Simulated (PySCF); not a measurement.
Isomers of C4H8O2Si2.

All values: PBE0/def2-SVPD (PySCF) at GFN2-xTB geometries, gas phase, one conformer each. Core orbitals are frozen in the response; Δα² is half the sum of the squared differences of the principal polarisabilities.

Problem. Rank by HOMO energy, lowest first.
A. `[SiH3:1][O:2][C:3]1=[CH:4][CH:5]=[CH:6][SiH2:7][O:8]1` with Si1–O2–C3–C4 180°
B. `[O:1]=[C:2]1[O:3][CH2:4][Si@H:5]1[SiH:6]1[CH2:7][CH2:8]1` with C4–Si5–Si6–C7 -96°
C. `[O:1]=[C:2]([OH:3])[C:4]#[C:5][SiH2:6][CH2:7][SiH3:8]` with O1–C2–O3–H 0°, C5–Si6–C7–Si8 180°
D. `[CH:1]#[C:2][Si:3]([OH:4])([OH:5])[SiH2:6][CH:7]=[CH2:8]` with C2–Si3–O4–H -61°, C2–Si3–O5–H -73°, C2–Si3–Si6–C7 -147°, Si3–Si6–C7–C8 11°

Solution. C (-8.22 eV), D (-7.83 eV), B (-7.26 eV), A (-5.90 eV).

Problem. Rank by mean static polarisability, lowest first.
A. `[CH:1]#[C:2][Si:3]([OH:4])([OH:5])[SiH2:6][CH:7]=[CH2:8]` with C2–Si3–O4–H -61°, C2–Si3–O5–H -73°, C2–Si3–Si6–C7 -147°, Si3–Si6–C7–C8 11°
B. `[SiH3:1][O:2][C:3]1=[CH:4][CH:5]=[CH:6][SiH2:7][O:8]1` with Si1–O2–C3–C4 180°
C. `[CH:1]#[C:2][C@H:3]([SiH2:4][SiH3:5])[C:6](=[O:7])[OH:8]` with C2–C3–Si4–Si5 -65°, C2–C3–C6–O7 60°, C3–C6–O8–H -178°
D. `[O:1]=[C:2]1[O:3][CH2:4][Si@H:5]1[SiH:6]1[CH2:7][CH2:8]1` with C4–Si5–Si6–C7 -96°
E. `[O:1]=[C:2]([OH:3])[C:4]#[C:5][SiH2:6][CH2:7][SiH3:8]` with O1–C2–O3–H 0°, C5–Si6–C7–Si8 180°

Solution. B (15.49 Å³), A (15.72 Å³), C (16.00 Å³), D (16.44 Å³), E (16.73 Å³).

Problem. Rank by polarisability anisotropy Δα, lowest first.
A. `[O:1]=[C:2]([OH:3])[C:4]#[C:5][SiH2:6][CH2:7][SiH3:8]` with O1–C2–O3–H 0°, C5–Si6–C7–Si8 180°
B. `[SiH3:1][O:2][C:3]1=[CH:4][CH:5]=[CH:6][SiH2:7][O:8]1` with Si1–O2–C3–C4 180°
C. `[CH:1]#[C:2][Si:3]([OH:4])([OH:5])[SiH2:6][CH:7]=[CH2:8]` with C2–Si3–O4–H -61°, C2–Si3–O5–H -73°, C2–Si3–Si6–C7 -147°, Si3–Si6–C7–C8 11°
D. `[O:1]=[C:2]1[O:3][CH2:4][Si@H:5]1[SiH:6]1[CH2:7][CH2:8]1` with C4–Si5–Si6–C7 -96°
E. `[CH:1]#[C:2][C@H:3]([SiH2:4][SiH3:5])[C:6](=[O:7])[OH:8]` with C2–C3–Si4–Si5 -65°, C2–C3–C6–O7 60°, C3–C6–O8–H -178°

Solution. E (2.03 Å³), C (6.38 Å³), B (7.19 Å³), D (7.59 Å³), A (11.04 Å³).

All values together:

```
                      SMILES  μ (D)  HOMO (eV)  LUMO (eV)  α (Å³)  Δα (Å³)
      O=C1OC[Si@H]1[SiH]1CC1   4.93      -7.26      -1.29   16.44     7.59
C#C[C@H]([SiH2][SiH3])C(=O)O   1.47      -7.72      -0.73   16.00     2.03
      [SiH3]OC1=CC=C[SiH2]O1   0.57      -5.90      -0.87   15.49     7.19
      C#C[Si](O)(O)[SiH2]C=C   1.12      -7.83      -0.72   15.72     6.38
      O=C(O)C#C[SiH2]C[SiH3]   1.31      -8.22      -1.77   16.73    11.04
```

Conformers: `[O:1]=[C:2]1[O:3][CH2:4][Si@H:5]1[SiH:6]1[CH2:7][CH2:8]1` with C4–Si5–Si6–C7 -96°; `[CH:1]#[C:2][C@H:3]([SiH2:4][SiH3:5])[C:6](=[O:7])[OH:8]` with C2–C3–Si4–Si5 -65°, C2–C3–C6–O7 60°, C3–C6–O8–H -178°; `[SiH3:1][O:2][C:3]1=[CH:4][CH:5]=[CH:6][SiH2:7][O:8]1` with Si1–O2–C3–C4 180°; `[CH:1]#[C:2][Si:3]([OH:4])([OH:5])[SiH2:6][CH:7]=[CH2:8]` with C2–Si3–O4–H -61°, C2–Si3–O5–H -73°, C2–Si3–Si6–C7 -147°, Si3–Si6–C7–C8 11°; `[O:1]=[C:2]([OH:3])[C:4]#[C:5][SiH2:6][CH2:7][SiH3:8]` with O1–C2–O3–H 0°, C5–Si6–C7–Si8 180°.

Cost: 5 timed runs behind this (TDDFT PBE0/def2-SVPD; inputs of 16 atoms) needed 81 s to 1.9 min of wall time each (median 1.7 min), on one thread of Arm Neoverse N1 or Intel Xeon at 2.7 GHz. The hosts were shared with other jobs, which can slow a run.
